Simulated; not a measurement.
Final energies of Ge2H4 ([GeH2]=[GeH2]) in kcal/mol relative to the state "singlet", each level at its own relaxed geometry (unnamed code in def2-TZVP; open shells unrestricted; singlets unrestricted at PBE, unrestricted at r2SCAN, unrestricted at B3LYP (VWN5), unrestricted at PBE0). An optimiser finds the nearest stationary point, so a lower structure may exist.

The multiplicity alone is fixed; the levels may sit in different spatial states of the open shells.

The structure taken as zero, at PBE0/def2-TZVP:

```xyz
6

Ge    -1.1083    -0.0789    -0.2235
Ge     1.1083     0.0790     0.2237
H     -1.8652    -1.2518     0.4254
H     -1.9379     1.2100    -0.0830
H      1.8651     1.2516    -0.4257
H      1.9380    -1.2099     0.0831
```
Charge 0, spin multiplicity 1.

```
state             ends at PBE0 as   PBE  r2SCAN  B3LYP (VWN5)  PBE0
-------  ------------------------  ----  ------  ------------  ----
singlet  bonds of the start (C2h)   0.0     0.0           0.0   0.0
triplet   bonds of the start (C2)  23.4    18.8          22.1  19.3
```
